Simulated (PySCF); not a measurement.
Intended: Cl$_{2}$Ge, charge +1, doublet, at a GFN2-xTB geometry (a state made from the parent by changing its charge; the spin is typed, not shown lowest), HF/STO-3G (PySCF).

Input for PySCF:
```python
from pyscf import gto, scf

mol = gto.Mole()
mol.atom = '''
Ge   -0.00046614   -0.01344684    1.01478482
Cl    2.15813341    2.71943899   -0.91823310
Cl   -2.15725597   -2.69412730   -0.99195009
'''
mol.basis = 'sto-3g'
mol.charge = 1
mol.spin = 1
mol.verbose = 5
mol.build()

mf = scf.UHF(mol)
mf.kernel()
mf.analyze()
```

The log (banner, timings and long lists left out):

```
PySCF version 2.14.0

[INPUT] verbose = 5
[INPUT] max_memory = 4000
[INPUT] num. atoms = 3
[INPUT] num. electrons = 65
[INPUT] charge = 1
[INPUT] spin (= nelec alpha-beta = 2S) = 1
[INPUT] symmetry False subgroup None
[INPUT] Mole.unit = angstrom
[INPUT] Symbol           X                Y                Z      unit          X                Y                Z       unit  Magmom
[...]
[INPUT] ---------------- BASIS SET ----------------
[INPUT] l, kappa, [nprim/nctr], expnt,             c_1 c_2 ...
[INPUT] Cl
[...]
                                109.5358542       0.5353281423
                                29.64467686       0.4446345422
[...]
                                9.053563477       0.3995128261
                                2.944499834       0.7001154689
[...]
                                0.5940934274      0.2255954336
                                0.232524141       0.900398426
[...]
                                9.053563477       0.6076837186
                                2.944499834       0.3919573931
[...]
                                0.5940934274      0.5951670053
                                0.232524141       0.462001012
[INPUT] Ge
[...]
                                400.0741292       0.5353281423
                                108.2756726       0.4446345422
[...]
                                41.91853304       0.3995128261
                                13.63320795       0.7001154689
[...]
                                4.33043264        0.2175436044
                                1.670815538       0.9166769611
[...]
                                0.363834215       0.0196064117
                                0.1606730254      1.131034442
[...]
                                41.91853304       0.6076837186
                                13.63320795       0.3919573931
[...]
                                4.33043264        0.5777664691
                                1.670815538       0.4846460366
[...]
                                0.363834215       0.5715227604
                                0.1606730254      0.5498949471
[...]
                                4.33043264        0.6555473627
                                1.670815538       0.286573259

nuclear repulsion = 166.63721562648
number of shells = 18
number of NR pGTOs = 108
number of NR cGTOs = 36
basis = sto-3g
ecp = {}

******** <class 'pyscf.scf.uhf.UHF'> ********
method = UHF
initial guess = minao
damping factor = 0
level_shift factor = 0
[...]
converged SCF energy = -2960.56577994086  <S^2> = 1.7500607  2S+1 = 2.82847
Total Energy =                       -2960.565779940862740
[...]
1 Cl 3py        -0.44069
1 Cl 3pz        -0.00559
2 Cl 1s         -0.00000
2 Cl 2s         -0.00000
2 Cl 3s         -0.00000
2 Cl 2px        -0.00442
2 Cl 2py         0.00352
2 Cl 2pz         0.00004
2 Cl 3px         0.55291
2 Cl 3py        -0.44067
2 Cl 3pz        -0.00559

To work with the spin densities directly, `use mulliken_meta_spin()` only printing them here.

 ** Mulliken spin pop alpha/beta on meta-lowdin orthogonal AOs **
 ** Mulliken Spin Density (per AO)  **
spin_pop of  0 Ge 1s       -0.00000
spin_pop of  0 Ge 2s       -0.00000
spin_pop of  0 Ge 3s       -0.00000
spin_pop of  0 Ge 4s       -0.00000
spin_pop of  0 Ge 2px      -0.00000
spin_pop of  0 Ge 2py      -0.00000
spin_pop of  0 Ge 2pz       0.00000
spin_pop of  0 Ge 3px      -0.00028
spin_pop of  0 Ge 3py      -0.00017
spin_pop of  0 Ge 3pz       0.00003
spin_pop of  0 Ge 4px      -0.61163
spin_pop of  0 Ge 4py      -0.38895
spin_pop of  0 Ge 4pz      -0.00048
spin_pop of  0 Ge 3dxy      0.00000
spin_pop of  0 Ge 3dyz     -0.00000
spin_pop of  0 Ge 3dz^2    -0.00000
spin_pop of  0 Ge 3dxz     -0.00000
spin_pop of  0 Ge 3dx2-y2    0.00000
spin_pop of  1 Cl 1s        0.00000
spin_pop of  1 Cl 2s       -0.00000
spin_pop of  1 Cl 3s        0.00003
spin_pop of  1 Cl 2px       0.00004
spin_pop of  1 Cl 2py       0.00002
spin_pop of  1 Cl 2pz       0.00000
spin_pop of  1 Cl 3px       0.61166
spin_pop of  1 Cl 3py       0.38875
spin_pop of  1 Cl 3pz       0.00024
spin_pop of  2 Cl 1s        0.00000
spin_pop of  2 Cl 2s       -0.00000
spin_pop of  2 Cl 3s        0.00003
spin_pop of  2 Cl 2px       0.00004
spin_pop of  2 Cl 2py       0.00002
spin_pop of  2 Cl 2pz       0.00000
spin_pop of  2 Cl 3px       0.61166
spin_pop of  2 Cl 3py       0.38874
spin_pop of  2 Cl 3pz       0.00026
 ** Mulliken Spin Density (per atom)  **
spin density of  0 Ge =     -1.00149
spin density of  1 Cl =      1.00075
spin density of  2 Cl =      1.00075
 ** Mulliken pop alpha/beta on meta-lowdin orthogonal AOs **
 ** Mulliken pop       alpha | beta **
[...]
In total            33.00000 | 32.00000
 ** Mulliken atomic charges   ( Nelec_alpha | Nelec_beta ) **
charge of  0Ge =      0.99260  (    15.00296     16.00445 )
charge of  1Cl =      0.00370  (     8.99852      7.99778 )
charge of  2Cl =      0.00370  (     8.99852      7.99778 )

WARN: System has nonzero charge 1; the dipole moment is origin-dependent.
Location of origin: [0. 0. 0.]

Dipole moment(X, Y, Z, Debye): -0.00220, -0.06337,  4.78237
```

Why isn't this the intended calculation, and what should change?

Coordinates in bohr were typed where the program reads ångström. The run ends without an error, but with the wrong result: -2960.56578 Eh against -2960.72351 Eh for the correct input (99.0 kcal/mol). Signs: nuclear repulsion 166.64 Eh in place of 314.90 Eh; <S^2> 1.75 in place of 0.76. Mend: convert the coordinates to ångström or declare the unit.
```diff
 mol.atom = '''
-Ge   -0.00046614   -0.01344684    1.01478482
-Cl    2.15813341    2.71943899   -0.91823310
-Cl   -2.15725597   -2.69412730   -0.99195009
+    Ge   -0.000247   -0.007116    0.537001
+    Cl    1.142035    1.439065   -0.485908
+    Cl   -1.141571   -1.425671   -0.524917
 '''
```
